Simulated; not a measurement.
`B[SiH2][CH2][GeH3]` + `CB(O)F` → `O[SiH2][CH2][GeH3]` + `BB(C)F`  (redistribution)

Calculated with an electronic-structure code (gas phase, PBE0-D4/def2-TZVP geometries, no zero-point term in ΔE). CBS: MP2 limit from def2 TZ/QZ plus the TZ coupled-cluster correction, frozen cores. For Ge outer-core shells are correlated without core-valence functions, which leaves a few kJ/mol of doubt a bond. Scalar relativity is left out up to krypton. Each species was taken in one conformer, which may not be the lowest.

```csv
species,CCSD(T)/CBS(def2) energy (Eh)
`B[SiH2][CH2][GeH3]`,-2433.41023
`CB(O)F`,-240.35473
`O[SiH2][CH2][GeH3]`,-2483.27897
`BB(C)F`,-190.46407
```

Work out ΔE.

ΔE = (-2483.27897) + (-190.46407) − (-2433.41023) − (-240.35473) = 0.02192 Eh = +13.8 kcal/mol.

Largest T1 diagnostic among the species: 0.012.

In def2-TZVPP, CCSD(T) changes the Hartree–Fock value by +2.1 kcal/mol (the triples alone add +0.3 kcal/mol) and MP2 changes it by +1.1 kcal/mol.

Wall-clock times of runs on species here: CCSD(T)/def2-TZVPP single point (4 runs), 40 s to 6.7 min each. They ran on 2 to 4 threads of AMD EPYC 7B13 or Arm Neoverse V1 (where recorded). Some shared hosts; development build.
